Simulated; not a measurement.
Correlation energies from several functionals, in hartree. Species: Rg [Rn] 5f14 6d10 7s1; Cu [Ar] 3d10 4s1. Calculated with a radial shooting solver on a logarithmic mesh with Libxc functionals: non-relativistic Kohn-Sham, LDA (Slater exchange, Perdew-Wang correlation), spin-polarised, spherical densities, point nucleus. Every spin shell is full or empty, so the densities are truly spherical. Functionals are evaluated on that one density, not self-consistently.

functional,Rg,Cu
PW92,-12.087,-2.5436
VWN5,-12.133,-2.5558
PZ,-12.103,-2.5387
PBE,-7.3482,-1.3406
PBEsol,-8.1624,-1.5387
LYP,-6.1987,-1.3697
P86,-8.2103,-1.5239
PW91,-7.8476,-1.4557
AM05,-11.469,-2.3403
OP (B88),-6.1185,-1.3185
TPSS,-7.3415,-1.3432
r2SCAN,-7.4024,-1.3727

Cost: of two timed runs behind this, the shorter took 0.28 s of wall time and the longer 0.53 s, on one thread (processor not recorded).
